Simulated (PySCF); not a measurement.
# Bh⁶⁶⁺: ionisation energy

Bh⁶⁶⁺ [Kr] 4d5 [4d3/2^4 4d5/2^1, M_J = 5/2] → Bh⁶⁷⁺ [Kr] 4d4 [4d3/2^4, M_J = 0], as a difference of total energies. Computed with PySCF 2.14 in an even-tempered Gaussian basis (15 s from 13 bohr⁻², ratio 2.8; 14 p from 17 bohr⁻², ratio 2.8; 9 d from 17 bohr⁻², ratio 2.8; 3 f from 64 bohr⁻², ratio 3), with the two-component X2C-1e Hamiltonian. Correlated levels: [Ar] 3d10 frozen; the 86 highest virtual spinors dropped. "Screened" scales the spin-orbit matrix elements by Boettger's factors to mimic the two-electron term; Breit and QED terms are absent.

```tsv
method	ionisation energy (eV)
GHF (spin-free)	4732.6
GMP2 (spin-free)	4732.3
GHF (screened spin-orbit)	4661.1
GMP2 (screened spin-orbit)	4660.8
```

Breit and QED terms and the two-electron picture change are absent.

The spin-free rows relax to the high-spin LS determinant and lack the spin-orbit shift.

The labels give the starting determinants; with spin-orbit coupling the two ends relaxed to ⟨J²⟩ = 8.75, ⟨L²⟩ = 7.69, ⟨S²⟩ = 2.92 and ⟨J²⟩ = 0.00, ⟨L²⟩ = 2.87, ⟨S²⟩ = 2.87.

For comparison: 4660 ± 40 eV (theoretical estimate listed by NIST; NIST Atomic Spectra Database, ionization energies).
